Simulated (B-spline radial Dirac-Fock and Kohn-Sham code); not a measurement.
Levels of muonic ²⁰⁷Rn

Nucleus: ²⁰⁷Rn, Fermi distribution (skin thickness 2.3 fm), rms radius 5.5652 fm (measured, Angeli and Marinova 2013).

Model: the Dirac equation of a negative muon with reduced mass in the field of a spherical finite nucleus, with the Uehling potential to all orders; nuclear polarisation, deformation, hyperfine structure, self-energy, higher-order vacuum polarisation, relativistic recoil and electron screening are left out. Program: a radial finite-basis atomic code.

```
level  binding (keV)  point nucleus, no QED (keV)  vacuum polarisation (keV)  ⟨r⟩ (fm)
1s1/2          11300                        23380                     71.148       8.0
2s1/2           3902                         6018                     21.123      23.5
2p1/2           5270                         6018                     35.669      14.8
2p3/2           5063                         5333                     32.892      15.5
3s1/2           1923                         2595                      8.319      47.9
3p1/2           2346                         2595                     11.982      36.6
3p3/2           2293                         2391                     11.407      37.5
3d3/2           2397                         2391                     11.985      29.6
3d5/2           2345                         2336                     11.183      30.6
```

Problem. By how much does the finite nuclear size lower the 1s binding energy?

Solution. By 12150 keV, 51.97 % of the point-nucleus value (point value plus vacuum polarisation less the binding energy). The 1s orbit has ⟨r⟩ = 8.0 fm.

Values without a named source are computed, but for edge energies of neutral atoms, which are taken from tables.
